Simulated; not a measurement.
The gradient vanishes at this geometry of C4H11Ge (point group Cs).

```xyz
16

C     -0.9293     1.5755    -0.2535
C     -0.1818     0.4637     0.4031
C     -0.6147    -0.0271     1.7438
C      1.0897    -0.0153    -0.1818
Ge     0.7811    -1.5844    -1.4003
H     -2.0147     1.5021    -0.0777
H     -0.7614     1.5983    -1.3417
H     -0.6201     2.5709     0.1316
H     -0.2461    -1.0444     1.9489
H     -1.7119    -0.0356     1.8446
H     -0.2335     0.6154     2.5664
H      1.5905     0.7487    -0.7973
H      1.8053    -0.3628     0.5801
H     -0.1832    -1.1662    -2.5391
H      2.1057    -2.1036    -2.0302
H      0.1245    -2.7355    -0.5970
```
Charge 0, spin multiplicity 2.

Task: Minimum or saddle, according to PBE/def2-TZVP, unrestricted?

Result: Minimum. Harmonic wavenumbers (cm⁻¹): 56, 78, 98, 109, 121, 251, 360, 363, 450, 466, 594, 764, 785, 787, 848, 850, 914, 953, 975, 998, 1060, 1090, 1266, 1291, 1342, 1358, 1401, 1415, 1422, 1426, 1442, 2033, 2073, 2080, 2863, 2867, 2957, 2969, 2970, 3015, 3020, 3020. Another start of this set ends 0.42 kcal/mol lower at this level (same bonds; that end against this one: another conformation or arrangement; Cs). At this point <S²> = 0.75.
